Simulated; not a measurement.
Ideal-gas functions of C2H4AlFO, SMILES `[OH][Al]1[CH2][CH]1F` at 800 K and 1 bar, from a frequency run at PBE0-D4/def2-TZVP.

Molar mass 90.03 g/mol, point group C1 (symmetry number 1), electronic degeneracy 1, moments of inertia 47.084, 234.704, 266.788 u Å². Harmonic wavenumbers (cm⁻¹, unscaled): 122, 166, 270, 312, 380, 504, 552, 561, 601, 869, 920, 935, 1006, 1111, 1160, 1348, 1423, 3027, 3055, 3147, 3960.

Use S(trans) = R[1.5 ln M + 2.5 ln T − 1.1517]; rotational temperatures θ = 24.2544 K / I; S(rot) = R[ln(√π/σ · √(T³/θAθBθC)) + 1.5]; for each mode x = 1.438777 ν̃/T, S = R[x/(eˣ − 1) − ln(1 − e⁻ˣ)] and H = RT x/(eˣ − 1); 1 cm⁻¹ = 0.0119627 kJ/mol; R = 8.31446 J/(mol·K).

Problem. By hand: the entropy, in J/(mol·K).

Solution. Translation 185.5. Rotation: θ = 0.5151, 0.1033, 0.0909 K, giving 122.8. Vibration, mode by mode: 20.94, 18.40, 14.40, 13.23, 11.64, 9.41, 8.71, 8.58, 8.06, 5.40, 5.02, 4.91, 4.43, 3.82, 3.56, 2.73, 2.45, 0.23, 0.22, 0.19, 0.05, in all 146.4. Electronic 0.0. Sum 454.7 J/(mol·K).

Problem. By hand: H − E and G − E in kJ/mol, counted from the electronic energy.

Solution. Zero-point energy ½ × 25429 × 0.0119627 = 152.1; thermal vibration 59.7; translation, rotation and pV give 4 RT = 26.6. H − E = 238.4 kJ/mol, and G − E = 238.4 − 800 × 454.7/1000 = -125.4 kJ/mol.

Vibration gives 32 % of the entropy, 20.9 J/(mol·K) of it from the mode under 150 cm⁻¹: soft modes count most, and the harmonic formula is weakest for them. The sum counts one conformer and one mirror image; others add a mixing term.

Wall times of runs on this molecule (9 atoms): PBE0-D4/def2-TZVP relaxation, 88 s; PBE0-D4/def2-TZVP vibrational analysis, 5.2 min. They ran on 2 threads of Arm Neoverse N1. The hosts were shared, so the times are rough. The program was a development build.
